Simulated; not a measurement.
An input meant for C₆H₁₆CoN₆S₂²⁺, that is cis-[Co(NCS)2(en)2]+ with one electron fewer (charge 2, doublet).

```yaml
crystal:
  periodic: [true, true, true]
  atoms:
    - {symbol: Co, position_ang: [0.186830, 0.014476, 0.179887]}
    - {symbol: N, position_ang: [0.116217, 0.005410, 2.073819]}
    - {symbol: C, position_ang: [0.854619, -0.355843, 2.974821]}
    - {symbol: S, position_ang: [1.741867, -0.805944, 4.216471]}
    - {symbol: N, position_ang: [2.077026, 0.112486, 0.071065]}
    - {symbol: C, position_ang: [2.973612, 0.489946, 0.807700]}
    - {symbol: S, position_ang: [4.210710, 0.963241, 1.688356]}
    - {symbol: N, position_ang: [-1.851479, 0.079553, 0.266064]}
    - {symbol: C, position_ang: [-2.212812, 1.461151, 0.695083]}
    - {symbol: C, position_ang: [-1.281949, 2.437447, -0.008753]}
    - {symbol: N, position_ang: [0.101696, 1.979121, 0.247512]}
    - {symbol: H, position_ang: [-2.365278, -0.171900, -0.592493]}
    - {symbol: H, position_ang: [-2.154456, -0.582663, 0.995586]}
    - {symbol: H, position_ang: [-3.278537, 1.697280, 0.497837]}
    - {symbol: H, position_ang: [-2.044242, 1.510516, 1.788871]}
    - {symbol: H, position_ang: [-1.456375, 2.434111, -1.105735]}
    - {symbol: H, position_ang: [-1.452060, 3.476543, 0.344148]}
    - {symbol: H, position_ang: [0.375885, 2.164164, 1.227612]}
    - {symbol: H, position_ang: [0.798853, 2.451945, -0.346004]}
    - {symbol: N, position_ang: [0.346218, -1.946059, 0.186811]}
    - {symbol: C, position_ang: [0.088176, -2.480730, -1.169095]}
    - {symbol: C, position_ang: [0.729488, -1.518543, -2.157916]}
    - {symbol: N, position_ang: [0.242326, -0.142622, -1.852996]}
    - {symbol: H, position_ang: [1.337860, -2.075533, 0.451106]}
    - {symbol: H, position_ang: [-0.213413, -2.412491, 0.915647]}
    - {symbol: H, position_ang: [0.485979, -3.509584, -1.297014]}
    - {symbol: H, position_ang: [-1.010576, -2.535359, -1.322256]}
    - {symbol: H, position_ang: [1.827107, -1.509359, -2.008288]}
    - {symbol: H, position_ang: [0.525415, -1.813637, -3.207533]}
    - {symbol: H, position_ang: [-0.634757, 0.045472, -2.362531]}
    - {symbol: H, position_ang: [0.936051, 0.537395, -2.197792]}
basis:
  gaussian: {orbitals: 6-31G}
total_charge: 2
magnetization: {spin_polarized: true, initial_magnetization: 1}
hamiltonian: {xc: {name: B3LYP}, dispersion: d4}
scf: {lower_state_search: light}
```

```sh
$ dft run in.yaml --threads 2 --pin off --events-out ev --progress --plain --max-ram 31744MiB --backend cuda --devices 0, --max-vram 18GiB
```

It prints (some lines left out):

```
Error: YAML parse error: error: line 2 column 3: crystal: missing field `lattice` (a structure is typed as `lattice` and `atoms`, a molecule's as `atoms` in Å alone, or read from a run's directory, `checkpoint`)
 --> <input>:2:3
1 | crystal:
2 |   periodic: [true, true, true]
3 |   atoms:
4 |     - {symbol: Co, position_ang: [0.186830, 0.014476, 0.179887]}
```

Something in this input is off. What?

The species is marked periodic without a cell. The program refused the input.

The run behind this (31 atoms in its input) lasted 0.05 s of wall time on one NVIDIA H100 GPU, with 2 threads of AMD EPYC 7R13. The host and GPU were shared, and the program was a development build.
